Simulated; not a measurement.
Fr IV, configuration [Hg] 6p4 (the NIST ground configuration). Method: non-relativistic Kohn-Sham, PBE, spin-polarised, spherical densities, point nucleus; open shells are filled with parallel spins first (spin-orbit coupling, left out, can overturn this in heavy ions); relativity is left out, which matters for an element this heavy; computed with a radial shooting solver on a logarithmic mesh with Libxc functionals.

Unscreened Slater integrals over Kohn-Sham orbitals (cm^-1). They are taken over the spin-up orbitals.

\begin{tabular}{lr}
integral & value \\ \hline
F0(6p,6p) & 92776 \\
F2(6p,6p) & 51387 \\
F0(6p,6s) & 97612 \\
G1(6p,6s) & 67150 \\
F0(6p,5d) & 113120 \\
F2(6p,5d) & 36432 \\
G1(6p,5d) & 10502 \\
G3(6p,5d) & 10159 \\
F0(6s,6s) & 103630 \\
F0(6s,5d) & 124200 \\
G2(6s,5d) & 15474 \\
F0(5d,5d) & 193730 \\
F2(5d,5d) & 102840 \\
F4(5d,5d) & 69739 \\
\end{tabular}

Derived for the open shells (J is the average intra-shell exchange parameter used in DFT+U). 6p: J = F2/5 = 10280 cm^-1.

Timing: the calculation behind this needed 0.26 s of wall time on one thread (processor not recorded).
